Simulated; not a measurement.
A nucleus of charge 87.8 with 85 electrons, configuration [Hg] 6p5.

Calculated with a radial shooting solver on a logarithmic mesh with Libxc functionals: Dirac Kohn-Sham, PBE, spin-unpolarised, spherical densities, point nucleus; open shells fill j = l - 1/2 first.

Energy parts (Ry):
| part | energy |
|---|---|
| total | -49806.5507 |
| kinetic | 59685.9604 |
| electron-nucleus | -127281.8955 |
| Hartree | 18668.0123 |
| exchange-correlation | -878.6279 |

Orbitals (lengths in bohr, moments of r in powers of bohr):
\begin{tabular}{lrrr}
orbital & occ. & eigenvalue (Ry) & <1/r> \\ \hline
1s1/2 & 2 & -7605.570 & 113.4 \\
2s1/2 & 2 & -1396.305 & 28.37 \\
2p1/2 & 2 & -1344.074 & 28.27 \\
2p3/2 & 4 & -1120.436 & 21.59 \\
3s1/2 & 2 & -347.1380 & 10.36 \\
3p1/2 & 2 & -323.5076 & 10.26 \\
3p3/2 & 4 & -272.6298 & 8.498 \\
3d3/2 & 4 & -234.7057 & 8.400 \\
3d5/2 & 6 & -224.1508 & 8.029 \\
4s1/2 & 2 & -86.16435 & 4.426 \\
4p1/2 & 2 & -75.69004 & 4.312 \\
4p3/2 & 4 & -62.75405 & 3.706 \\
4d3/2 & 4 & -45.92581 & 3.520 \\
4d5/2 & 6 & -43.52336 & 3.390 \\
4f5/2 & 6 & -21.50355 & 3.098 \\
4f7/2 & 8 & -20.90780 & 3.049 \\
5s1/2 & 2 & -19.08105 & 1.918 \\
5p1/2 & 2 & -15.20096 & 1.802 \\
5p3/2 & 4 & -12.37567 & 1.581 \\
5d3/2 & 4 & -6.76315 & 1.344 \\
5d5/2 & 6 & -6.36282 & 1.296 \\
6s1/2 & 2 & -4.03762 & 0.7892 \\
6p1/2 & 2 & -2.99019 & 0.6932 \\
6p3/2 & 3 & -2.55105 & 0.6121 \\
\end{tabular}

The highest occupied level is 6p3/2 at -34.709 eV. Summed over all electrons, <r^2> = 51.97 bohr^2, which gives a Langevin (diamagnetic) susceptibility term of -41.2 x 10^-6 cm^3/mol.

The calculation behind this took 0.15 s (wall time) on one thread (processor not recorded).
